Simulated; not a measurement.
All-electron atom: Rg in [Rn] 5f13 6d10 7s1 7p1 (a chosen configuration; the ground configuration is not known).

Method: Dirac Kohn-Sham, PBE, spin-unpolarised, spherical densities, point nucleus; open shells are shared between the two j in proportion to 2j + 1; computed with a radial shooting solver on a logarithmic mesh with Libxc functionals.

Energy parts (hartree):
total: -46344.1386
kinetic: 67042.4801
electron-nucleus: -129209.0577
Hartree: 16514.9535
exchange-correlation: -692.5145

Orbitals (lengths in bohr, moments of r in powers of bohr; <r^-3> diverges for s and p1/2; r(90%) holds 90 % of the orbital's charge):
[
 {"orbital": "1s1/2", "occ.": "2", "eigenvalue (hartree)": "-6915.263", "<r^-3>": "-", "<r^4>": "6.451e-08", "<r^2>": "0.0001432", "r(90%)": "0.0189"},
 {"orbital": "2s1/2", "occ.": "2", "eigenvalue (hartree)": "-1399.257", "<r^-3>": "-", "<r^4>": "7.801e-06", "<r^2>": "0.002043", "r(90%)": "0.0658"},
 {"orbital": "2p1/2", "occ.": "2", "eigenvalue (hartree)": "-1354.396", "<r^-3>": "-", "<r^4>": "4.151e-06", "<r^2>": "0.001332", "r(90%)": "0.0558"},
 {"orbital": "2p3/2", "occ.": "4", "eigenvalue (hartree)": "-973.8191", "<r^-3>": "71530", "<r^4>": "0.00001223", "<r^2>": "0.002485", "r(90%)": "0.0735"},
 {"orbital": "3s1/2", "occ.": "2", "eigenvalue (hartree)": "-373.6877", "<r^-3>": "-", "<r^4>": "0.0002824", "<r^2>": "0.01353", "r(90%)": "0.161"},
 {"orbital": "3p1/2", "occ.": "2", "eigenvalue (hartree)": "-353.9216", "<r^-3>": "-", "<r^4>": "0.0002310", "<r^2>": "0.01190", "r(90%)": "0.154"},
 {"orbital": "3p3/2", "occ.": "4", "eigenvalue (hartree)": "-262.0541", "<r^-3>": "19350", "<r^4>": "0.0005031", "<r^2>": "0.01791", "r(90%)": "0.186"},
 {"orbital": "3d3/2", "occ.": "4", "eigenvalue (hartree)": "-234.3925", "<r^-3>": "3504", "<r^4>": "0.0003032", "<r^2>": "0.01312", "r(90%)": "0.165"},
 {"orbital": "3d5/2", "occ.": "6", "eigenvalue (hartree)": "-218.6217", "<r^-3>": "2350", "<r^4>": "0.0003691", "<r^2>": "0.01463", "r(90%)": "0.173"},
 {"orbital": "4s1/2", "occ.": "2", "eigenvalue (hartree)": "-106.2233", "<r^-3>": "-", "<r^4>": "0.005330", "<r^2>": "0.06101", "r(90%)": "0.333"},
 {"orbital": "4p1/2", "occ.": "2", "eigenvalue (hartree)": "-96.98724", "<r^-3>": "-", "<r^4>": "0.005201", "<r^2>": "0.05957", "r(90%)": "0.332"},
 {"orbital": "4p3/2", "occ.": "4", "eigenvalue (hartree)": "-70.91764", "<r^-3>": "5650", "<r^4>": "0.01016", "<r^2>": "0.08385", "r(90%)": "0.391"},
 {"orbital": "4d3/2", "occ.": "4", "eigenvalue (hartree)": "-57.51292", "<r^-3>": "998.9", "<r^4>": "0.009656", "<r^2>": "0.07972", "r(90%)": "0.388"},
 {"orbital": "4d5/2", "occ.": "6", "eigenvalue (hartree)": "-53.29075", "<r^-3>": "645.9", "<r^4>": "0.01134", "<r^2>": "0.08662", "r(90%)": "0.404"},
 {"orbital": "4f5/2", "occ.": "6", "eigenvalue (hartree)": "-35.69224", "<r^-3>": "175.2", "<r^4>": "0.009362", "<r^2>": "0.07446", "r(90%)": "0.387"},
 {"orbital": "4f7/2", "occ.": "8", "eigenvalue (hartree)": "-34.45519", "<r^-3>": "158.9", "<r^4>": "0.01009", "<r^2>": "0.07749", "r(90%)": "0.394"},
 {"orbital": "5s1/2", "occ.": "2", "eigenvalue (hartree)": "-27.41046", "<r^-3>": "-", "<r^4>": "0.07793", "<r^2>": "0.2370", "r(90%)": "0.648"},
 {"orbital": "5p1/2", "occ.": "2", "eigenvalue (hartree)": "-23.39361", "<r^-3>": "-", "<r^4>": "0.08630", "<r^2>": "0.2476", "r(90%)": "0.665"},
 {"orbital": "5p3/2", "occ.": "4", "eigenvalue (hartree)": "-15.98165", "<r^-3>": "1600", "<r^4>": "0.1673", "<r^2>": "0.3449", "r(90%)": "0.785"},
 {"orbital": "5d3/2", "occ.": "4", "eigenvalue (hartree)": "-10.39737", "<r^-3>": "255.1", "<r^4>": "0.2231", "<r^2>": "0.3906", "r(90%)": "0.846"},
 {"orbital": "5d5/2", "occ.": "6", "eigenvalue (hartree)": "-9.34502", "<r^-3>": "161.5", "<r^4>": "0.2644", "<r^2>": "0.4249", "r(90%)": "0.882"},
 {"orbital": "5f5/2", "occ.": "5.57143", "eigenvalue (hartree)": "-2.78356", "<r^-3>": "32.14", "<r^4>": "0.5903", "<r^2>": "0.5941", "r(90%)": "1.08"},
 {"orbital": "5f7/2", "occ.": "7.42857", "eigenvalue (hartree)": "-2.56429", "<r^-3>": "28.63", "<r^4>": "0.6518", "<r^2>": "0.6227", "r(90%)": "1.10"},
 {"orbital": "6s1/2", "occ.": "2", "eigenvalue (hartree)": "-4.94247", "<r^-3>": "-", "<r^4>": "1.371", "<r^2>": "0.9887", "r(90%)": "1.33"},
 {"orbital": "6p1/2", "occ.": "2", "eigenvalue (hartree)": "-3.52679", "<r^-3>": "-", "<r^4>": "1.873", "<r^2>": "1.142", "r(90%)": "1.43"},
 {"orbital": "6p3/2", "occ.": "4", "eigenvalue (hartree)": "-1.99194", "<r^-3>": "307.6", "<r^4>": "4.420", "<r^2>": "1.737", "r(90%)": "1.78"},
 {"orbital": "6d3/2", "occ.": "4", "eigenvalue (hartree)": "-0.45931", "<r^-3>": "29.62", "<r^4>": "17.83", "<r^2>": "3.196", "r(90%)": "2.50"},
 {"orbital": "6d5/2", "occ.": "6", "eigenvalue (hartree)": "-0.34354", "<r^-3>": "17.03", "<r^4>": "26.13", "<r^2>": "3.793", "r(90%)": "2.75"},
 {"orbital": "7s1/2", "occ.": "1", "eigenvalue (hartree)": "-0.40863", "<r^-3>": "-", "<r^4>": "69.92", "<r^2>": "6.674", "r(90%)": "3.55"},
 {"orbital": "7p1/2", "occ.": "0.333333", "eigenvalue (hartree)": "-0.15136", "<r^-3>": "-", "<r^4>": "253.5", "<r^2>": "11.89", "r(90%)": "4.89"},
 {"orbital": "7p3/2", "occ.": "0.666667", "eigenvalue (hartree)": "-0.05971", "<r^-3>": "13.50", "<r^4>": "1410", "<r^2>": "27.24", "r(90%)": "7.55"}
]

The highest occupied level is 7p3/2 at -1.625 eV. The density falls to 0.001 e/bohr^3 at r = 4.60 bohr.

The run behind this took 0.26 s of wall time on one thread (processor not recorded).
